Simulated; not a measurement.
A nudged elastic band was laid between two geometries of CH₃BOSe (7 atoms, charge 0, multiplicity 1).

These are results of an electronic-structure code, RKS PBE0/def2-SVP, not measurements.

| Item | Value |
| --- | --- |
| movable images | 7 |
| climbing image | yes |
| spring | 5.0 eV/Å² |
| optimiser | quadratic models (default) |
| start path | IDPP |
| force threshold | 0.05 eV/Å |
| iteration limit | 48 |
| end points | relaxed |

First end point:

```xyz
7
Properties=species:S:1:pos:R:3
B -0.596 1.270 0.196
Se -0.889 -0.503 0.813
C 0.585 -1.349 -0.174
O 0.824 -2.508 -0.127
H -1.331 2.137 0.588
H 0.314 1.480 -0.568
H 1.154 -0.596 -0.774
```

Last end point:

```xyz
7
Properties=species:S:1:pos:R:3
B -0.591 1.271 0.200
Se -0.888 -0.502 0.815
C 0.580 -1.349 -0.178
O 0.820 -2.509 -0.133
H 0.316 1.481 -0.568
H -1.322 2.138 0.599
H 1.147 -0.597 -0.781
```

(1) What changes between the two ends?

(2) What energy profile does the band end with?

(3) What is the geometry of the highest image?

(4) What are the harmonic wavenumbers there?

## Answers

(1) No bond is made or broken. The dihedral H6–B1–Se2–C3 goes from 0 to 180°. The two ends are copies of one structure, up to a mirror image or an exchange of like atoms.

(2) It converged. The highest image is number 4 of 0 to 8, 0.89 eV above the ends, which have the same energy within 2 meV. A vibrational analysis at the climbing image gives one clearly imaginary mode, 540i cm⁻¹: a first-order saddle point.

| image | path coordinate (Å) | energy (eV) | dihedral H6–B1–Se2–C3 (°) |
| --- | --- | --- | --- |
| 0 | 0.00 | 0.00 | 0 |
| 1 | 0.50 | 0.09 | -18 |
| 2 | 0.99 | 0.36 | -41 |
| 3 | 1.49 | 0.71 | -65 |
| 4 | 1.99 | 0.89 | -91 |
| 5 | 2.48 | 0.71 | -116 |
| 6 | 2.97 | 0.37 | -140 |
| 7 | 3.46 | 0.10 | -163 |
| 8 | 3.96 | 0.00 | 180 |

(3) 
```xyz
7
Properties=species:S:1:pos:R:3
B 0.059 1.388 0.556
Se -0.044 -0.505 1.167
C -0.043 -1.445 -0.539
O -0.092 -2.632 -0.588
H -0.959 2.006 0.370
H 1.138 1.907 0.421
H 0.003 -0.786 -1.433
```

(4) 540i, 130, 143, 364, 607, 650, 763, 880, 956, 1179, 1347, 1863, 2597, 2719, 3016 cm⁻¹.

Time of the run: 4.6 min on 1 thread of Intel(R) Xeon(R) 6975P-C (Granite Rapids), on a shared host, peak memory 0.27 GiB.
